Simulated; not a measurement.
Values are calculated unless marked as measured or tabulated.
The mean radii <r> (bohr) of the occupied orbitals of an atom or ion are listed with their occupations. Level of theory: Dirac Kohn-Sham, exchange-only PBE, spin-unpolarised, spherical densities, point nucleus (a radial shooting solver on a logarithmic mesh with Libxc functionals).

| orbital | occ. | <r> |
|---|---|---|
| 1s1/2 | 2 | 0.01008 |
| 2s1/2 | 2 | 0.04145 |
| 2p1/2 | 2 | 0.03247 |
| 2p3/2 | 4 | 0.04557 |
| 3s1/2 | 2 | 0.1098 |
| 3p1/2 | 2 | 0.1020 |
| 3p3/2 | 4 | 0.1253 |
| 3d3/2 | 4 | 0.1069 |
| 3d5/2 | 6 | 0.1133 |
| 4s1/2 | 2 | 0.2359 |
| 4p1/2 | 2 | 0.2322 |
| 4p3/2 | 4 | 0.2751 |
| 4d3/2 | 4 | 0.2667 |
| 4d5/2 | 6 | 0.2782 |
| 4f5/2 | 6 | 0.2577 |
| 4f7/2 | 8 | 0.2631 |
| 5s1/2 | 2 | 0.4689 |
| 5p1/2 | 2 | 0.4787 |
| 5p3/2 | 4 | 0.5641 |
| 5d3/2 | 4 | 0.5995 |
| 5d5/2 | 6 | 0.6255 |
| 6s1/2 | 2 | 0.9692 |
| 6p1/2 | 2 | 1.042 |
| 5f5/2 | 6 | 0.7414 |
| 5f7/2 | 8 | 0.7594 |
| 6p3/2 | 2 | 1.274 |
| 6d3/2 | 4 | 1.661 |
| 7s1/2 | 1 | 2.339 |
| 6d5/2 | 5 | 1.772 |
| 6f5/2 | 2 | 11.09 |

Name the element and its charge. Open shells, if any, fill j = l - 1/2 first.

Answer. Z = 110, darmstadtium, charge 0: Ds in [Hg] 5f14 6p4 6d9 7s1 6f2. The 1s radius gives Z: for a bare nucleus <r> = (2 gamma + 1)/(2Z) with gamma = sqrt(1 - (Z/c)^2), 0.009967 bohr for Z = 110, and screening makes it slightly larger (0.01008 here). The occupations add up to 110, and the charge is Z minus that.

The calculation behind this took 0.34 s (wall time) on one thread (processor not recorded).
